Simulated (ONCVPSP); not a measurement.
PW91 ONCV dataset for Hg, scalar-relativistic all-electron reference.

ONCVPSP 4.0.1 was run on this input:

```
# ATOM AND REFERENCE CONFIGURATION
# atsym  z   nc   nv     iexc    psfile
  Hg 80.00   12    3  -109134      upf
#
#   n    l    f
    1    0    2.00
    2    0    2.00
    2    1    6.00
    3    0    2.00
    3    1    6.00
    3    2   10.00
    4    0    2.00
    4    1    6.00
    4    2   10.00
    4    3   14.00
    5    0    2.00
    5    1    6.00
    5    2   10.00
    6    0    1.50
    6    1    0.50
#
# PSEUDOPOTENTIAL AND OPTIMIZATION
# lmax
    3
#
#   l,   rc,      ep,       ncon, nbas, qcut
    0    1.60    0.00    5    8    3.90
    1    2.50    0.00    3    6    2.70
    2    1.60    0.00    4    9    8.20
    3    2.00    0.02    4    8    5.70
#
# LOCAL POTENTIAL
# lloc, lpopt,  rc(5),   dvloc0
    0    5    1.60    0.00
#
# VANDERBILT-KLEINMAN-BYLANDER PROJECTORs
# l, nproj, debl
    0    0    1.60
    1    2    0.90
    2    2    3.50
    3    2    2.50
#
# MODEL CORE CHARGE
# icmod, fcfact, rcfact
    3    2.00    1.45
#
# LOG DERIVATIVE ANALYSIS
# epsh1, epsh2, depsh
   -2.00    5.00    0.02
#
# OUTPUT GRID
# rlmax, drl
    6.00    0.01
#
# TEST CONFIGURATIONS
# ncnf
    4
# nvcnf
#   n    l    f
    3
    5    2   10.00
    6    0    2.00
    6    1    0.00
#
    3
    5    2   10.00
    6    0    1.00
    6    1    0.00
#
    3
    5    2   10.00
    6    0    0.00
    6    1    0.00
#
    3
    5    2   10.00
    6    0    1.00
    6    1    1.00
#
```

Command:

```bash
oncvpsp.x < Hg.dat > Hg.out
```

Resulting log (shortened: citation, most of the input echo, consistency checks and plot data are left out):

```
ONCVPSP  (Optimized Norm-Conservinng Vanderbilt PSeudopotential)
scalar-relativistic version 4.0.1

#   n    l    f        energy (Ha)
    1    0    2.00    -3.0573980E+03
    2    0    2.00    -5.4190115E+02
    2    1    6.00    -4.6722911E+02
    3    0    2.00    -1.2862768E+02
    3    1    6.00    -1.0705907E+02
    3    2   10.00    -8.4387376E+01
    4    0    2.00    -2.8314658E+01
    4    1    6.00    -2.1244831E+01
    4    2   10.00    -1.2863259E+01
    4    3   14.00    -3.5716604E+00
    5    0    2.00    -4.3913772E+00
    5    1    6.00    -2.4916166E+00
    5    2   10.00    -4.0703476E-01
    6    0    1.50    -2.8474336E-01
    6    1    0.50    -6.0665397E-02

Reference configufation results
  iterations    33
  all-electron total energy (Ha)   -1.96244348D+04

Begin loop to  construct optimized pseudo wave functions
and semi-local pseudopoentials for all angular momenta

Calculating optimized projector #   1

 for l=   0

    Fraction of norm inside rc  0.103359
    Optimizing pswf for qcut=   3.89 a_B^-1,  ecut=   7.58 Ha

optimize: ERROR ps0norm > uunorm, code will stop
```

The run stopped because the continuity conditions at rc already need more norm inside rc than the all-electron wave has, so norm conservation cannot be met.

The run took about 0.45 s on one core of a shared server CPU.
